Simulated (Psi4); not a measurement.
# MP2, SCS-MP2 and SOS-MP2 from spin components

System: H2F3NSi, singlet, geometry from GFN2-xTB. Level: MP2/cc-pVDZ in Psi4. Sums are taken with unrounded values, so a last digit can differ.

The Psi4 input:
```
memory 2 GB

molecule mol {
0 1
N     1.667666   -0.283865   -0.127330
Si    0.007504   -0.002494    0.005089
F    -0.794201   -0.986292   -0.937160
F    -0.332927    1.485326   -0.405909
F    -0.669203   -0.182628    1.430723
H     2.044462   -1.214791   -0.156781
H     2.343796    0.389115    0.187964
}

set {
  basis cc-pvdz
  reference rhf
  freeze_core true
}

energy('mp2')
print_variables()
```

It gave an SCF energy of -643.092666 Eh, a same-spin correlation energy of -0.221664 Eh and an opposite-spin one of -0.596567 Eh.

Task: Work out the MP2, SCS-MP2 (6/5 and 1/3) and SOS-MP2 (1.3 and 0) correlation and total energies.

Result: MP2: -0.596567 + (-0.221664) = -0.818230 Eh, total -643.910896 Eh, as the program printed. SCS-MP2: 1.2 × (-0.596567) + (-0.221664)/3 = -0.789768 Eh, total -643.882434 Eh. SOS-MP2: 1.3 × (-0.596567) = -0.775537 Eh, total -643.868202 Eh. Opposite spins carry 73 % of the MP2 correlation; same-spin pairs are already kept apart by exchange.
